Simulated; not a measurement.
Values are calculated unless marked as measured or tabulated.
Question: Isoelectronic series with 32 electrons, all held in the configuration [Ar] 3d10 4s2 4p2, which need not be the ground one along the series. Level of theory: scalar-relativistic Kohn-Sham, r2SCAN, spin-polarised, spherical densities, finite nucleus; open shells are filled with parallel spins first (spin-orbit coupling, left out, can overturn this in heavy ions); meta-GGA in the generalised Kohn-Sham scheme; Fermi nuclear charge, rms radius of each element as measured or else 0.836 A^(1/3) + 0.57 fm (a radial shooting solver on a logarithmic mesh with Libxc functionals). Total energies (hartree) and mean radii <r> (bohr) (* marks an orbital that is empty in some or all of the ions):

| ion | E (hartree) | 4p down* | 4p up | 4s down | 4s up |
|---|---|---|---|---|---|
| Ge | -2099.19989 | 2.679 | 2.813 | 2.105 | 2.148 |
| Rb5+ | -2974.60018 | 1.458 | 1.463 | 1.333 | 1.336 |
| Mo10+ | -4018.54629 | 1.062 | 1.063 | 1.005 | 1.006 |
| Ag15+ | -5234.03050 | 0.8448 | 0.8449 | 0.8126 | 0.8127 |
| Te20+ | -6625.23276 | 0.7039 | 0.7039 | 0.6831 | 0.6830 |
| La25+ | -8197.3065 | 0.6040 | 0.6040 | 0.5889 | 0.5888 |
| Sm30+ | -9956.3667 | 0.5289 | 0.5290 | 0.5169 | 0.5169 |
| Ho35+ | -11909.7238 | 0.4703 | 0.4703 | 0.4598 | 0.4598 |
| Hf40+ | -14065.9437 | 0.4230 | 0.4231 | 0.4132 | 0.4132 |
| Ir45+ | -16435.2980 | 0.3841 | 0.3842 | 0.3743 | 0.3744 |
| Pb50+ | -19029.8363 | 0.3514 | 0.3515 | 0.3412 | 0.3413 |
| Fr55+ | -21863.8717 | 0.3234 | 0.3236 | 0.3126 | 0.3128 |
| U60+ | -24955.0847 | 0.2993 | 0.2995 | 0.2876 | 0.2877 |
| No70+ | -32002.2189 | 0.2596 | 0.2598 | 0.2453 | 0.2456 |
| Bh75+ | -36017.3562 | 0.2430 | 0.2433 | 0.2272 | 0.2275 |

Estimate the row of Bk65+.

Answer: E (hartree) -28326.1623; 4p down* 0.2782; 4p up 0.2784; 4s down 0.2653; 4s up 0.2655.

Timing: 16 timed runs behind this took 0.19 to 0.23 s of wall time each (median 0.21 s), on one thread (processor not recorded).
